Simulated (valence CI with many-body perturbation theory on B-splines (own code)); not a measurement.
Values are calculated unless marked as measured or tabulated.
Mc CII: what each term of the Hamiltonian does

Method: relativistic CI+MBPT: four valence electrons over a frozen Dirac-Fock core [Ne], radial functions for each j: 11 s, 11 p, 9 d, 7 f, 5 g, 2 h, 1 i, with the one-electron correlation potential Σ1, the two-electron term Σ2, the three-electron term Σ3, Breit, model QED; selected CI, second order for the rest (own B-spline code, finite nucleus).

No measured spectrum was set against this ion. As an estimate, large intervals hold to a few tenths of a per cent, small ones and those within an open d or f shell to about a per cent. The start configuration was taken from a lighter ion of the sequence.

Each rung adds one term. CI alone is the Dirac-Coulomb CI over the frozen core; QED comes last and gives the full result, which names the levels. Energies are above (3s^2 3p1/2^2) J=0 on the same rung, in × 10³ cm⁻¹.

Levels are named by their leading jj configuration (3d3/2^4 stands for four electrons in 3d with j = 3/2), which in mixed levels can hold well under half, so a name can repeat and another be missing. Letters in brackets count levels of one name in rising energy.

```tsv
Level	CI alone	+ Σ1	+ Σ2	+ Σ3	+ Breit	Full
(3s^2 3p1/2 3p3/2) J=1	28425	28432	28437	28437	28112	28106
(3s^2 3p1/2 3p3/2) J=2	28545	28552	28557	28556	28215	28208
(3s 3p1/2^2 3p3/2) J=2	31095	31098	31101	31102	30961	30796
(3s 3p1/2^2 3p3/2) J=1	31415	31417	31419	31419	31247	31108
(3s^2 3p1/2 3d3/2) J=2	31615	31618	31620	31619	31280	31212
(3s^2 3p1/2 3d3/2) J=1	32366	32369	32363	32361	32089	31994
(3s 3p1/2^2 3d3/2) J=1	34326	34325	34325	34324	34213	33985
(3s 3p1/2^2 3d3/2) J=2	34461	34460	34460	34458	34331	34104
(3s^2 3p1/2 3d5/2) J=2	36924	36931	36931	36928	36523	36467
(3s^2 3p1/2 3d5/2) J=3	36995	37002	37003	37000	36566	36510
(3s 3p1/2^2 3d5/2) J=3	39609	39611	39609	39607	39385	39167
(3s 3p1/2^2 3d5/2) J=2	39822	39825	39823	39820	39613	39395
(3s^2 3p3/2^2) J=2	57116	57130	57139	57138	56497	56482
(3s^2 3p3/2^2) J=0	57384	57397	57406	57405	56786	56771
(3s 3p1/2 3p3/2^2) J=2 [a]	59338	59347	59357	59358	58900	58732
(3s 3p1/2 3p3/2^2) J=3	59656	59666	59674	59674	59182	59012
(3s 3p1/2 3p3/2^2) J=0	59719	59729	59738	59738	59279	59125
(3s 3p1/2 3p3/2^2) J=2 [b]	59957	59967	59973	59973	59448	59310
(3s 3p1/2 3p3/2^2) J=1 [a]	59986	59996	60002	60002	59502	59356
```

(1) How does the ionisation energy move along the ladder, and which term matters most?

## Answers

(1) CI alone 20934, + Σ1 20936, + Σ2 20937, + Σ3 20936, + Breit 20874, + QED 20866 eV. The largest step is Breit, -62 eV.

Cost: the calculation behind this took 3.2 min of wall time on one thread of Arm Neoverse V2. The host was shared with other jobs.
